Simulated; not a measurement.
Ionisation of neutral bohrium, [Rn] 5f14 6d5 7s2, to [Rn] 5f14 6d4 7s2 as the strength of local exchange is varied. Calculated with a radial shooting solver on a logarithmic mesh with Libxc functionals: scalar-relativistic Kohn-Sham, Slater X-alpha exchange (alpha = 2/3 is LDA exchange), no correlation, spin-polarised, spherical densities, finite nucleus; open shells are filled with parallel spins first (spin-orbit coupling, left out, can overturn this in heavy ions); Fermi nuclear charge, rms radius 5.97 fm (estimated from 0.836 A^(1/3) + 0.57 fm).

\begin{tabular}{lrrrrr}
alpha & E(Bh) (hartree) & exchange (hartree) & IE (eV) & -e of the level emptied (eV) & <r> of it (bohr) \\ \hline
0.667 & -41448.9621 & -594.5234 & 8.706 & 4.603 (6d) & 2.197 \\
0.785 & -41555.4851 & -701.5972 & 10.297 & 6.015 (6d) & 2.119 \\
0.802 & -41570.8554 & -717.0697 & 10.536 & 6.229 (6d) & 2.108 \\
0.827 & -41593.4696 & -739.8449 & 10.890 & 6.548 (6d) & 2.093 \\
0.832 & -41597.9941 & -744.4030 & 10.962 & 6.613 (6d) & 2.090 \\
0.942 & -41697.6620 & -844.9379 & 12.582 & 8.086 (6d) & 2.029 \\
\end{tabular}

NIST Atomic Spectra Database: 7.7 +/- 0.5 eV (semi-empirical). The central value is not met in this range of alpha. Open shells are spherical and high-spin; term and fine-structure splittings are not resolved. Spin-orbit splitting is averaged out at the scalar-relativistic level.

Timing: 12 timed runs behind this took 0.44 to 0.46 s of wall time each (median 0.46 s), on one thread (processor not recorded).
